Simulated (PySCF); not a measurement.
PySCF input for 1-ethenylcyclopropan-1-amine (C5H9N), SMILES C=CC1(N)CC1, B3LYP/def2-TZVP. Coordinates come from a PBE0-D3(BJ)/def2-SVP optimisation. The values are those of a single conformer.

```python
import numpy as np
from pyscf import gto, scf, dft, lo
from pyscf.data import radii
from pyscf.prop.polarizability import rks as pol

mol = gto.M(
    atom='''
    C     2.18276069   -0.55927008    0.01402161
    C     1.14533484    0.15497002   -0.42561159
    C    -0.24699434    0.01645913    0.06805441
    N    -0.39809556   -0.88571663    1.17015609
    C    -1.34745110    0.06073599   -0.95793586
    C    -1.13800999    1.24207651   -0.06189543
    H     2.03942916   -1.33007816    0.77550512
    H     3.18771955   -0.40390018   -0.38507400
    H     1.29377741    0.91564305   -1.20108826
    H    -1.36968865   -1.14869646    1.30352450
    H    -0.07829665   -0.44781413    2.03262483
    H    -2.21803871   -0.57833055   -0.78075937
    H    -1.06517118    0.13981894   -2.01091838
    H    -1.85835494    1.40605911    0.74449538
    H    -0.71854768    2.15748532   -0.48920114
    ''',
    basis='def2-TZVP',
    charge=0,
    spin=0,
    max_memory=1600,
    verbose=4,
)
mf = dft.RKS(mol, xc='b3lyp').density_fit(auxbasis='def2-universal-jkfit')
mf.grids.level = 3
mf.conv_tol = 1e-10
mf.max_cycle = 100
mf.kernel()
mf.analyze()

# [left out here: the lines that compute and print the populations, bond orders and multipoles]
```

Program output:

```
PySCF version 2.14.0

[INPUT] verbose = 4
[INPUT] num. atoms = 15
[INPUT] num. electrons = 46
[INPUT] charge = 0
[INPUT] spin (= nelec alpha-beta = 2S) = 0
[INPUT] symmetry False subgroup None
[INPUT] Mole.unit = angstrom
[INPUT] Symbol           X                Y                Z      unit          X                Y                Z       unit  Magmom
[INPUT]  1 C      2.182760690000  -0.559270080000   0.014021610000 AA    4.124819899567  -1.056867280864   0.026497002725 Bohr   0.0
[INPUT]  2 C      1.145334840000   0.154970020000  -0.425611590000 AA    2.164369168523   0.292850895318  -0.804289340541 Bohr   0.0
[INPUT]  3 C     -0.246994340000   0.016459130000   0.068054410000 AA   -0.466751656918   0.031103247949   0.128604196469 Bohr   0.0
[INPUT]  4 N     -0.398095560000  -0.885716630000   1.170156090000 AA   -0.752291579805  -1.673761854673   2.211274533092 Bohr   0.0
[INPUT]  5 C     -1.347451100000   0.060735990000  -0.957935860000 AA   -2.546313545244   0.114774387004  -1.810236420300 Bohr   0.0
[INPUT]  6 C     -1.138009990000   1.242076510000  -0.061895430000 AA   -2.150527208119   2.347184429656  -0.116965411062 Bohr   0.0
[INPUT]  7 H      2.039429160000  -1.330078160000   0.775505120000 AA    3.853962562852  -2.513483446665   1.465492284998 Bohr   0.0
[INPUT]  8 H      3.187719550000  -0.403900180000  -0.385074000000 AA    6.023916911422  -0.763260721863  -0.727684397691 Bohr   0.0
[INPUT]  9 H      1.293777410000   0.915643050000  -1.201088260000 AA    2.444884971049   1.730314592361  -2.269727862830 Bohr   0.0
[INPUT] 10 H     -1.369688650000  -1.148696460000   1.303524500000 AA   -2.588336424425  -2.170721709657   2.463304301661 Bohr   0.0
[INPUT] 11 H     -0.078296650000  -0.447814130000   2.032624830000 AA   -0.147959224971  -0.846246060410   3.841104242691 Bohr   0.0
[INPUT] 12 H     -2.218038710000  -0.578330550000  -0.780759370000 AA   -4.191485695584  -1.092886348969  -1.475421378488 Bohr   0.0
[INPUT] 13 H     -1.065171180000   0.139818940000  -2.010918380000 AA   -2.012881805980   0.264219503627  -3.800084997054 Bohr   0.0
[INPUT] 14 H     -1.858354940000   1.406059110000   0.744495380000 AA   -3.511781878833   2.657066632850   1.406892369204 Bohr   0.0
[INPUT] 15 H     -0.718547680000   2.157485320000  -0.489201140000 AA   -1.357858322642   4.077056372570  -0.924456174425 Bohr   0.0

nuclear repulsion = 233.01951168231
number of shells = 102
number of NR pGTOs = 348
number of NR cGTOs = 240
basis = def2-TZVP
ecp = {}


[settings echo left out]
init E= -251.380977876809
  HOMO = -0.276713347470672  LUMO = -0.0771733627707398  gap/eV = 5.42976
cycle= 1 E= -250.671927236635  delta_E= 0.709  |g|= 0.515  |ddm|=  2.8
  HOMO = -0.152818005191222  LUMO = 0.0448112851031239  gap/eV = 5.37777
cycle= 2 E= -250.640584182161  delta_E= 0.0313  |g|= 0.641  |ddm|= 1.28
  HOMO = -0.230255069127962  LUMO = 0.0101391731461626  gap/eV = 6.54146
cycle= 3 E= -250.738756218491  delta_E= -0.0982  |g|= 0.0614  |ddm|= 0.798
  HOMO = -0.22810901420767  LUMO = 0.00721807443812153  gap/eV = 6.40358
cycle= 4 E= -250.739239425489  delta_E= -0.000483  |g|= 0.0384  |ddm|= 0.0795
  HOMO = -0.229009431587777  LUMO = 0.00876765026137217  gap/eV = 6.47024
cycle= 5 E= -250.73956157857  delta_E= -0.000322  |g|= 0.00451  |ddm|= 0.0337
  HOMO = -0.229073055442061  LUMO = 0.00895469347915658  gap/eV = 6.47706
cycle= 6 E= -250.739565173249  delta_E= -3.59e-06  |g|= 0.00209  |ddm|= 0.00738
  HOMO = -0.229016214486695  LUMO = 0.00883621567262733  gap/eV = 6.47229
cycle= 7 E= -250.739566254871  delta_E= -1.08e-06  |g|= 0.000446  |ddm|= 0.00201
  HOMO = -0.229033508623266  LUMO = 0.00883017636403125  gap/eV = 6.47260
cycle= 8 E= -250.739566288174  delta_E= -3.33e-08  |g|= 0.000268  |ddm|= 0.000548
  HOMO = -0.229028023495804  LUMO = 0.00884441739889735  gap/eV = 6.47284
cycle= 9 E= -250.739566305971  delta_E= -1.78e-08  |g|= 2.9e-05  |ddm|= 0.000195
  HOMO = -0.229028320131357  LUMO = 0.00884298485178866  gap/eV = 6.47281
cycle= 10 E= -250.739566306173  delta_E= -2.02e-10  |g|= 6.29e-06  |ddm|= 4.75e-05
  HOMO = -0.229028124014231  LUMO = 0.00884303145201976  gap/eV = 6.47280
cycle= 11 E= -250.739566306184  delta_E= -1.03e-11  |g|= 1.79e-06  |ddm|= 1.23e-05
  HOMO = -0.229028082197102  LUMO = 0.00884310395648064  gap/eV = 6.47280
Extra cycle  E= -250.739566306183  delta_E= 1.71e-13  |g|= 2.29e-06  |ddm|= 4.27e-06
converged SCF energy = -250.739566306183
**** SCF Summaries ****
Total Energy =                        -250.739566306183349
Nuclear Repulsion Energy =             233.019511682310281
One-electron Energy =                 -798.426759683081400
Two-electron Energy =                  314.667681694587770
Two-electron Coulomb Energy =          352.111975552101285
DFT Exchange-Correlation Energy =      -37.444293857513500
HOMO-LUMO gap [eV] =                     6.472804669460422
**** MO energy ****
MO #1   energy= -14.3027663594393  occ= 2
MO #2   energy= -10.2156090279374  occ= 2
MO #3   energy= -10.1808198113562  occ= 2
[...]
pop of  3 N 2s            1.33782
pop of  3 N 3s            0.00504
pop of  3 N 4s            0.00074
pop of  3 N 5s            0.00003
pop of  3 N 2px           1.37022
pop of  3 N 2py           1.56104
pop of  3 N 2pz           1.17943
pop of  3 N 3px           0.00727
pop of  3 N 3py           0.01781
pop of  3 N 3pz           0.00256
pop of  3 N 4px           0.00061
pop of  3 N 4py           0.00117
pop of  3 N 4pz           0.00044
pop of  3 N 3dxy          0.00166
pop of  3 N 3dyz          0.00300
pop of  3 N 3dz^2         0.00103
pop of  3 N 3dxz          0.00045
pop of  3 N 3dx2-y2       0.00282
pop of  3 N 4dxy          0.00022
pop of  3 N 4dyz          0.00009
pop of  3 N 4dz^2         0.00010
pop of  3 N 4dxz          0.00023
pop of  3 N 4dx2-y2       0.00008
pop of  3 N 4f-3          0.00023
pop of  3 N 4f-2          0.00016
pop of  3 N 4f-1          0.00055
pop of  3 N 4f+0          0.00007
pop of  3 N 4f+1          0.00030
pop of  3 N 4f+2          0.00007
pop of  3 N 4f+3          0.00028
pop of  4 C 1s            1.99988
pop of  4 C 2s            0.99303
pop of  4 C 3s            0.00252
pop of  4 C 4s            0.00097
pop of  4 C 5s            0.00010
pop of  4 C 2px           1.07288
pop of  4 C 2py           1.09452
pop of  4 C 2pz           1.04401
pop of  4 C 3px           0.00294
pop of  4 C 3py           0.00296
pop of  4 C 3pz           0.00372
pop of  4 C 4px           0.00039
pop of  4 C 4py           0.00058
pop of  4 C 4pz           0.00025
pop of  4 C 3dxy          0.00133
pop of  4 C 3dyz          0.00185
pop of  4 C 3dz^2         0.00083
pop of  4 C 3dxz          0.00285
pop of  4 C 3dx2-y2       0.00063
pop of  4 C 4dxy          0.00024
pop of  4 C 4dyz          0.00015
pop of  4 C 4dz^2         0.00053
pop of  4 C 4dxz          0.00024
pop of  4 C 4dx2-y2       0.00023
pop of  4 C 4f-3          0.00052
pop of  4 C 4f-2          0.00019
pop of  4 C 4f-1          0.00023
pop of  4 C 4f+0          0.00075
pop of  4 C 4f+1          0.00060
pop of  4 C 4f+2          0.00001
pop of  4 C 4f+3          0.00014
pop of  5 C 1s            1.99988
pop of  5 C 2s            1.00209
pop of  5 C 3s            0.00252
pop of  5 C 4s            0.00131
pop of  5 C 5s            0.00012
pop of  5 C 2px           1.12142
pop of  5 C 2py           0.98664
pop of  5 C 2pz           1.11693
pop of  5 C 3px           0.00289
pop of  5 C 3py           0.00467
pop of  5 C 3pz           0.00217
pop of  5 C 4px           0.00045
pop of  5 C 4py           0.00029
pop of  5 C 4pz           0.00033
pop of  5 C 3dxy          0.00151
pop of  5 C 3dyz          0.00189
pop of  5 C 3dz^2         0.00075
pop of  5 C 3dxz          0.00153
pop of  5 C 3dx2-y2       0.00171
pop of  5 C 4dxy          0.00030
pop of  5 C 4dyz          0.00042
pop of  5 C 4dz^2         0.00017
pop of  5 C 4dxz          0.00025
pop of  5 C 4dx2-y2       0.00031
pop of  5 C 4f-3          0.00020
pop of  5 C 4f-2          0.00043
pop of  5 C 4f-1          0.00011
pop of  5 C 4f+0          0.00021
pop of  5 C 4f+1          0.00046
pop of  5 C 4f+2          0.00063
pop of  5 C 4f+3          0.00045
pop of  6 H 1s            0.86755
pop of  6 H 2s            0.00575
pop of  6 H 3s            0.00287
pop of  6 H 2px           0.00023
pop of  6 H 2py           0.00053
pop of  6 H 2pz           0.00047
pop of  7 H 1s            0.87668
pop of  7 H 2s            0.00475
pop of  7 H 3s            0.00253
pop of  7 H 2px           0.00069
pop of  7 H 2py           0.00015
pop of  7 H 2pz           0.00024
pop of  8 H 1s            0.88869
pop of  8 H 2s            0.00445
pop of  8 H 3s            0.00253
pop of  8 H 2px           0.00014
pop of  8 H 2py           0.00045
pop of  8 H 2pz           0.00050
pop of  9 H 1s            0.77384
pop of  9 H 2s            0.00492
pop of  9 H 3s            0.00382
pop of  9 H 2px           0.00088
pop of  9 H 2py           0.00168
pop of  9 H 2pz           0.00022
pop of  10 H 1s           0.77212
pop of  10 H 2s           0.00504
pop of  10 H 3s           0.00395
pop of  10 H 2px          0.00084
pop of  10 H 2py          0.00109
pop of  10 H 2pz          0.00060
pop of  11 H 1s           0.87877
pop of  11 H 2s           0.00421
pop of  11 H 3s           0.00246
pop of  11 H 2px          0.00052
pop of  11 H 2py          0.00036
pop of  11 H 2pz          0.00018
pop of  12 H 1s           0.87319
pop of  12 H 2s           0.00445
pop of  12 H 3s           0.00261
pop of  12 H 2px          0.00019
pop of  12 H 2py          0.00014
pop of  12 H 2pz          0.00067
pop of  13 H 1s           0.87927
pop of  13 H 2s           0.00491
pop of  13 H 3s           0.00253
pop of  13 H 2px          0.00038
pop of  13 H 2py          0.00020
pop of  13 H 2pz          0.00045
pop of  14 H 1s           0.87900
pop of  14 H 2s           0.00432
pop of  14 H 3s           0.00254
pop of  14 H 2px          0.00026
pop of  14 H 2py          0.00059
pop of  14 H 2pz          0.00020
 [note: PySCF takes these on meta-Lowdin orbitals]
 ** Mulliken atomic charges  **
charge of    0C =     -0.27976
charge of    1C =     -0.10441
charge of    2C =      0.13329
charge of    3N =     -0.49541
charge of    4C =     -0.23007
charge of    5C =     -0.25305
charge of    6H =      0.12260
charge of    7H =      0.11495
charge of    8H =      0.10324
charge of    9H =      0.21465
charge of   10H =      0.21636
charge of   11H =      0.11351
charge of   12H =      0.11876
charge of   13H =      0.11225
charge of   14H =      0.11309
Dipole moment(X, Y, Z, Debye): -1.27404,  0.89233,  0.42151
Mulliken charges [-0.2887 -0.1672  0.2526 -0.4887 -0.2273 -0.238   0.1265  0.1066  0.0963
  0.1996  0.2096  0.1042  0.1121  0.1008  0.1015] spin [0. 0. 0. 0. 0. 0. 0. 0. 0. 0. 0. 0. 0. 0. 0.]
lowdin charges [-0.2174 -0.1664 -0.3357 -0.0901 -0.1997 -0.2103  0.1252  0.1194  0.1447
  0.153   0.1574  0.1304  0.1333  0.1274  0.1287] spin [0. 0. 0. 0. 0. 0. 0. 0. 0. 0. 0. 0. 0. 0. 0.]
meta_lowdin charges [-0.2798 -0.1044  0.1333 -0.4954 -0.2301 -0.253   0.1226  0.115   0.1032
  0.2146  0.2164  0.1135  0.1188  0.1122  0.1131] spin [0. 0. 0. 0. 0. 0. 0. 0. 0. 0. 0. 0. 0. 0. 0.]
IAO charges [-0.3315 -0.1335  0.1318 -0.5703 -0.2834 -0.3101  0.1518  0.1438  0.132
  0.2471  0.2489  0.142   0.148   0.1419  0.1417] spin [0. 0. 0. 0. 0. 0. 0. 0. 0. 0. 0. 0. 0. 0. 0.]
bond order C1-C2: Mayer 1.940, Wiberg (Lowdin) 2.148
bond order C1-C3: Mayer -0.005, Wiberg (Lowdin) 0.229
bond order C2-C3: Mayer 0.993, Wiberg (Lowdin) 1.165
bond order C2-N4: Mayer -0.047, Wiberg (Lowdin) 0.123
bond order C3-N4: Mayer 0.998, Wiberg (Lowdin) 1.396
bond order C2-C5: Mayer 0.029, Wiberg (Lowdin) 0.140
bond order C3-C5: Mayer 0.897, Wiberg (Lowdin) 1.157
bond order N4-C5: Mayer -0.002, Wiberg (Lowdin) 0.108
bond order C2-C6: Mayer 0.019, Wiberg (Lowdin) 0.142
bond order C3-C6: Mayer 0.903, Wiberg (Lowdin) 1.142
bond order N4-C6: Mayer 0.013, Wiberg (Lowdin) 0.115
bond order C5-C6: Mayer 0.935, Wiberg (Lowdin) 1.281
bond order C1-H7: Mayer 0.949, Wiberg (Lowdin) 0.883
bond order C2-H7: Mayer 0.014, Wiberg (Lowdin) 0.115
bond order C1-H8: Mayer 0.966, Wiberg (Lowdin) 0.893
bond order C2-H8: Mayer -0.000, Wiberg (Lowdin) 0.121
bond order C1-H9: Mayer 0.013, Wiberg (Lowdin) 0.109
bond order C2-H9: Mayer 0.948, Wiberg (Lowdin) 0.818
bond order N4-H10: Mayer 0.940, Wiberg (Lowdin) 0.942
bond order N4-H11: Mayer 0.935, Wiberg (Lowdin) 0.939
bond order C5-H12: Mayer 0.960, Wiberg (Lowdin) 0.866
bond order C5-H13: Mayer 0.973, Wiberg (Lowdin) 0.868
bond order C6-H14: Mayer 0.966, Wiberg (Lowdin) 0.870
bond order C6-H15: Mayer 0.955, Wiberg (Lowdin) 0.871
dipole / D [-1.274   0.8923  0.4215] traceless quadrupole (Buckingham) / D A [[ 1.4819  2.4832 -2.8568]
 [ 2.4832 -4.5232 -1.4772]
 [-2.8568 -1.4772  3.0413]]
ESP charges [-0.4528 -0.2508  0.5808 -0.968  -0.217  -0.4863  0.2046  0.1792  0.1639
  0.369   0.3583  0.1133  0.1018  0.1469  0.157 ]
Isotropic polarizability 68.5184426331
Polarizability anisotropy 20.8678474815
 [note: both in bohr^3. PySCF forms this anisotropy from the diagonal elements only, so it depends on the axes. The off-diagonal elements here (xy -9.45, xz 3.61, yz -5.55) make the true, rotation-invariant anisotropy larger]
```

Self-consistency was reached.

Cost: roughly 3 core-minutes.
